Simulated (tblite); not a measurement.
Species: C6H11BrOSi.
Numbering: `[CH3:1][C:2]([CH3:3])=[C:4]([CH:5]=[O:6])[CH2:7][SiH2:8][Br:9]` (hydrogens: H10, H11, H12 on C1; H13, H14, H15 on C3; H16 on C5; H17, H18 on C7; H19, H20 on Si8)

Computed with GFN2-xTB (tblite), gas phase: L-BFGS steps from a force-field or distance-geometry start until the largest atomic force falls under 0.01 eV/Å.

Step 9: E = -771.4528 eV
```
atom  x, y, z in Å  |  force x, y, z in eV/Å
C1     -1.7376    0.7915    1.4932    0.125   0.025  -0.032
C2     -1.0645    0.0707    0.3575   -0.082  -0.055   0.122
C3     -1.6696   -1.2453   -0.0555    0.102   0.120  -0.021
C4      0.0285    0.5518   -0.2781   -0.025  -0.155  -0.031
C5      0.7198    1.7696    0.1289   -0.026  -0.222   0.045
O6      1.7638    2.1409   -0.3656   -0.149  -0.075   0.035
C7      0.7238   -0.2168   -1.3650    0.007  -0.111   0.053
Si8     2.4622   -0.7806   -0.8234    0.045   0.031   0.009
Br9     2.5987   -0.5770    1.3912    0.044  -0.066   0.000
H10    -2.0038    1.8096    1.2038   -0.050  -0.096   0.017
H11    -2.6401    0.2669    1.8096    0.142   0.100  -0.062
H12    -1.0627    0.8653    2.3504   -0.081  -0.082  -0.081
H13    -0.9534   -2.0654    0.0539   -0.095   0.119   0.142
H14    -1.9298   -1.1987   -1.1145   -0.187  -0.057   0.067
H15    -2.5585   -1.4780    0.5292    0.112   0.030  -0.104
H16     0.2550    2.2963    0.9798    0.107   0.180  -0.162
H17     0.7954    0.3787   -2.2770    0.056   0.091   0.129
H18     0.1602   -1.1097   -1.6098   -0.090  -0.017  -0.167
H19     3.5312   -0.0142   -1.4348    0.023  -0.051   0.092
H20     2.5761   -2.2449   -0.9767    0.023   0.294  -0.051
```

Step 10: E = -771.4678 eV
```
atom  x, y, z in Å  |  force x, y, z in eV/Å
C1     -1.7381    0.7960    1.4953    0.107  -0.057  -0.109
C2     -1.0726    0.0699    0.3587   -0.007  -0.076   0.053
C3     -1.6728   -1.2486   -0.0562    0.054   0.153   0.021
C4      0.0216    0.5459   -0.2778    0.092  -0.075  -0.046
C5      0.7182    1.7644    0.1274    0.059  -0.165  -0.047
O6      1.7640    2.1276   -0.3754   -0.297  -0.126   0.145
C7      0.7209   -0.2167   -1.3707    0.054  -0.059   0.130
Si8     2.4649   -0.7774   -0.8287    0.016   0.139   0.103
Br9     2.6102   -0.5903    1.3931    0.017  -0.045  -0.063
H10    -2.0114    1.8105    1.2109   -0.008  -0.002  -0.027
H11    -2.6371    0.2769    1.8138   -0.007  -0.015  -0.022
H12    -1.0658    0.8616    2.3500    0.020  -0.039  -0.004
H13    -0.9573   -2.0685    0.0627   -0.097   0.152   0.084
H14    -1.9415   -1.2025   -1.1141   -0.119  -0.072   0.099
H15    -2.5597   -1.4794    0.5296    0.054   0.013  -0.068
H16     0.2561    2.3070    0.9735    0.140   0.098  -0.227
H17     0.8009    0.3948   -2.2739    0.015   0.014   0.166
H18     0.1624   -1.1113   -1.6232   -0.092   0.025  -0.177
H19     3.5453   -0.0135   -1.4252   -0.014  -0.048   0.081
H20     2.5865   -2.2359   -0.9730    0.014   0.189  -0.091
```

Step 11: E = -771.4805 eV
```
atom  x, y, z in Å  |  force x, y, z in eV/Å
C1     -1.7367    0.7988    1.4953    0.041  -0.095  -0.111
C2     -1.0783    0.0684    0.3602    0.063  -0.061  -0.033
C3     -1.6748   -1.2484   -0.0563   -0.032   0.112   0.046
C4      0.0166    0.5388   -0.2777    0.156  -0.020  -0.019
C5      0.7157    1.7559    0.1267    0.079  -0.067  -0.095
O6      1.7608    2.1152   -0.3817   -0.263  -0.149   0.151
C7      0.7193   -0.2183   -1.3735    0.062  -0.025   0.136
Si8     2.4675   -0.7723   -0.8312   -0.021   0.208   0.161
Br9     2.6199   -0.6021    1.3938   -0.002  -0.023  -0.077
H10    -2.0176    1.8106    1.2161    0.040   0.066  -0.065
H11    -2.6340    0.2851    1.8165   -0.113  -0.108   0.002
H12    -1.0680    0.8577    2.3493    0.106   0.001   0.056
H13    -0.9622   -2.0680    0.0719   -0.056   0.139   0.030
H14    -1.9537   -1.2071   -1.1118   -0.049  -0.067   0.091
H15    -2.5593   -1.4802    0.5285   -0.031   0.004   0.000
H16     0.2597    2.3180    0.9640    0.104   0.018  -0.223
H17     0.8059    0.4082   -2.2676   -0.008  -0.042   0.180
H18     0.1624   -1.1118   -1.6377   -0.068   0.065  -0.164
H19     3.5566   -0.0138   -1.4158   -0.018  -0.019   0.058
H20     2.5952   -2.2241   -0.9720    0.012   0.065  -0.123
```

Step 12: E = -771.4914 eV
```
atom  x, y, z in Å  |  force x, y, z in eV/Å
C1     -1.7352    0.7998    1.4940   -0.035  -0.084  -0.044
C2     -1.0817    0.0665    0.3610    0.084  -0.021  -0.079
C3     -1.6772   -1.2463   -0.0555   -0.112   0.028   0.053
C4      0.0140    0.5314   -0.2778    0.141  -0.003   0.033
C5      0.7126    1.7464    0.1254    0.055   0.027  -0.100
O6      1.7559    2.1026   -0.3857   -0.084  -0.135   0.073
C7      0.7192   -0.2204   -1.3738    0.040  -0.015   0.091
Si8     2.4695   -0.7645   -0.8304   -0.038   0.193   0.164
Br9     2.6285   -0.6129    1.3929   -0.015   0.000  -0.037
H10    -2.0220    1.8114    1.2197    0.089   0.073  -0.085
H11    -2.6332    0.2903    1.8188   -0.136  -0.149  -0.002
H12    -1.0683    0.8543    2.3490    0.134   0.027   0.058
H13    -0.9678   -2.0648    0.0802    0.003   0.092  -0.010
H14    -1.9652   -1.2125   -1.1080    0.006  -0.047   0.051
H15    -2.5596   -1.4807    0.5275   -0.110   0.008   0.073
H16     0.2648    2.3278    0.9513    0.017  -0.034  -0.159
H17     0.8100    0.4191   -2.2585   -0.010  -0.064   0.160
H18     0.1615   -1.1104   -1.6535   -0.032   0.090  -0.126
H19     3.5661   -0.0144   -1.4063   -0.006   0.025   0.031
H20     2.6031   -2.2121   -0.9733    0.007  -0.011  -0.144
```

Question: Estimate the geometry and energy of step 13. (The exact step hangs on the optimiser's Hessian estimate; all steps are aligned on step 12, rigid shifts and turns removed.)

Answer: E = -771.4997 eV, largest force 0.188 eV/Å
```
atom  x, y, z in Å  |  force x, y, z in eV/Å
C1     -1.7349    0.7993    1.4928   -0.071  -0.045   0.035
C2     -1.0833    0.0647    0.3604    0.040   0.016  -0.058
C3     -1.6812   -1.2442   -0.0536   -0.141  -0.042   0.050
C4      0.0139    0.5253   -0.2775    0.066  -0.014   0.077
C5      0.7097    1.7390    0.1229    0.026   0.071  -0.079
O6      1.7524    2.0906   -0.3884    0.123  -0.096  -0.024
C7      0.7200   -0.2222   -1.3724    0.010  -0.019   0.037
Si8     2.4706   -0.7554   -0.8270   -0.020   0.098   0.113
Br9     2.6352   -0.6216    1.3915   -0.022   0.021   0.035
H10    -2.0235    1.8130    1.2213    0.120   0.024  -0.082
H11    -2.6351    0.2919    1.8207   -0.085  -0.134  -0.027
H12    -1.0665    0.8522    2.3491    0.100   0.032   0.012
H13    -0.9726   -2.0606    0.0863    0.044   0.041  -0.028
H14    -1.9739   -1.2179   -1.1038    0.029  -0.026   0.005
H15    -2.5622   -1.4812    0.5283   -0.146   0.021   0.117
H16     0.2690    2.3348    0.9382   -0.077  -0.041  -0.077
H17     0.8129    0.4267   -2.2486    0.006  -0.046   0.110
H18     0.1608   -1.1069   -1.6683   -0.003   0.088  -0.078
H19     3.5738   -0.0143   -1.3980    0.002   0.062   0.012
H20     2.6097   -2.2026   -0.9769   -0.002  -0.011  -0.150
```

The energy changes by -0.0083 eV. The first-order estimate −F·Δx gives -0.0117 eV and the mean of the old and new forces, exact on a quadratic surface, -0.0083 eV. The step makes an angle of 63° with the force vector and moves no atom by more than 0.015 Å.

The cost below is that of the whole relaxation. The run took 1.8 s wall on one thread, Arm Neoverse V1 (aarch64), on a shared host.
